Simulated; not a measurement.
Results of a calculation; reference values are marked as such.
How relativity changes the ionisation of neutral polonium ([Hg] 6p4) to Po+ ([Hg] 6p3). Spin-unpolarised spherical Kohn-Sham, LDA (Slater exchange, Perdew-Wang correlation), point nucleus unless stated (finite: rms radius 5.5628 fm), a radial shooting solver on a logarithmic mesh with Libxc functionals. A level marked "c x" has the speed of light scaled by that factor and shares open shells by 2j + 1; other Dirac levels either fill j = l - 1/2 first or share by 2j + 1.

level,E(Po) (hartree),E(Po+) (hartree),IE (eV),HOMO,<r> HOMO (bohr)
non-rel.,-20671.2217,-20670.8731,9.484,6p,2.866
scalar-rel.,-22181.0038,-22180.6573,9.427,6p,2.813
"scalar-rel., finite nucleus",-22173.7596,-22173.4131,9.429,6p,2.813
"Dirac, 2j+1 shares",-22235.9597,-22235.6065,9.611,6p3/2,2.945
"Dirac, low j first",-22236.0197,-22235.7106,8.411,6p3/2,2.973
"Dirac, 2j+1 shares, finite nucleus",-22228.6130,-22228.2597,9.613,6p3/2,2.944
"Dirac, c x 0.75",-24196.7684,-24196.3928,10.219,6p3/2,3.063
"Dirac, c x 3",-20815.7131,-20815.3646,9.484,6p3/2,2.872
"Dirac, c x 100",-20671.3492,-20671.0007,9.484,6p3/2,2.866

NIST Atomic Spectra Database: 8.418 eV (measured). The relativistic part of the total energy of Po is -1557 hartree (Dirac, 2j+1 shares, finite nucleus), 7.5 % of the non-relativistic value. Spin polarisation and multiplet splitting of open shells are left out at every level.

Beside tabulated values, note that relativity, absent from the non-relativistic runs, is large for the heavy elements, and spin-unpolarised runs miss the spin-polarisation part of the exchange energy of open shells, and scalar-relativistic runs lack spin-orbit coupling.

Cost: 18 timed runs behind this took 0.08 to 0.15 s of wall time each (median 0.12 s), on one thread (processor not recorded).
